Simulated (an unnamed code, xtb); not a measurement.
**Two isomers of C4H8B2F2**

Structure I: `B/C(=C\C)CB(F)F`, a singlet. Structure II: `BCC/C=C/B(F)F`, a singlet. Both are isolated molecules in the gas phase, relaxed with B3LYP-D3(BJ)/def2-SVP; each stands in its lowest conformer found.

I (Å):

```csv
atom,x (Å),y (Å),z (Å)
C,-0.8456,-0.0627,0.6451
C,-1.8472,0.8422,0.8107
C,-1.9094,2.0108,1.7386
C,-1.0013,-1.1619,-0.3894
B,0.4620,-0.0142,1.4627
B,0.0482,-1.1215,-1.5524
F,0.9654,-0.1710,-1.6561
F,0.0606,-2.0508,-2.4982
H,1.2850,-0.8890,1.3228
H,0.6949,0.8560,2.2621
H,-2.7490,0.7203,0.1897
H,-2.7771,1.9132,2.4151
H,-2.0757,2.9402,1.1654
H,-1.0028,2.1273,2.3439
H,-2.0092,-1.1707,-0.8462
H,-0.8945,-2.1594,0.0792
```

II (Å):

```xyz
16

C    -0.6303   -0.5827    0.5682
C    -1.0537    0.3641   -0.5703
C    -0.0742    1.4725   -0.7992
C    -0.3221    2.7918   -0.6899
B    -1.4694   -1.8748    0.8006
B     0.7731    3.8500   -0.9297
F     0.5282    5.1500   -0.8241
F     2.0167    3.5098   -1.2537
H    -1.3072   -2.5248    1.8055
H    -2.2471   -2.2798   -0.0324
H     0.3828   -1.0011    0.3576
H    -0.4778   -0.0273    1.5117
H    -1.1505   -0.2257   -1.5005
H    -2.0511    0.7842   -0.3609
H     0.9448    1.1547   -1.0618
H    -1.3361    3.1147   -0.4231
```

Runs give these differences E(II) − E(I): GFN2-xTB +0.095 eV; HF/STO-3G +0.069 eV (at GFN2-xTB geometries); r2SCAN-D4/def2-SVP +0.136 eV (at GFN2-xTB geometries).

Question: Estimate E(II) − E(I) at the level CCSD(T)/def2-SVP + ΔMP2/def2-TZVPP.

Answer: Calculated at CCSD(T)/def2-SVP + ΔMP2/def2-TZVPP: E(II) − E(I) = +0.114 eV, so structure I lies lower.

How the difference moves with the method:

| level | geometry | E(II) − E(I) (eV) | departure from the last row (eV) | job, with rough time for the two |
| --- | --- | --- | --- | --- |
| GFN2-xTB | GFN2-xTB | +0.095 | −0.019 | optimisation |
| HF/STO-3G | GFN2-xTB | +0.069 | −0.045 | single point, 0.4 s |
| r2SCAN-D4/def2-SVP | GFN2-xTB | +0.136 | +0.022 | single point, 4.3 s |
| B3LYP-D3(BJ)/def2-SVP | B3LYP-D3(BJ)/def2-SVP | +0.146 | +0.032 | optimisation, 1.8 min |
| HF/def2-SVP | B3LYP-D3(BJ)/def2-SVP | −0.006 | −0.120 | part of the CCSD(T) run |
| MP2/def2-SVP | B3LYP-D3(BJ)/def2-SVP | +0.144 | +0.030 | part of the CCSD(T) run |
| CCSD(T)/def2-SVP | B3LYP-D3(BJ)/def2-SVP | +0.122 | +0.008 | single point |
| CCSD(T)/def2-SVP + ΔMP2/def2-TZVPP | B3LYP-D3(BJ)/def2-SVP | +0.114 |  | single point, 2.2 min |

As drawn, both hold the same kinds of bond in the same numbers. Structure I has 1 methyl group, II 0.

HF/def2-SVP finds them nearly level. The largest departure from CCSD(T)/def2-SVP + ΔMP2/def2-TZVPP is that of HF/def2-SVP, 0.120 eV. The last row adds to CCSD(T) the change of the MP2 difference between the two basis sets, here −0.008 eV.

With thermal terms from frequencies at re-optimised GFN2-xTB minima (ideal gas, soft modes damped towards free rotors, one conformer each, 298.15 K, 1 atm): on the last row, ΔE + ΔZPE = +0.119, ΔH = +0.117, ΔG = +0.108 eV.

The correlated steps freeze 8 core orbitals. Programs: unnamed code, xtb 6.7.1; the last row on 4 threads of Arm Neoverse V1 on a shared host.

Wall-clock times with 16 atoms in the input: unnamed code (10 runs), 0.2 to 61 s each. They ran on 4 threads of Arm Neoverse V1. The machines were shared, so the times are rough. The unnamed code was a development build.
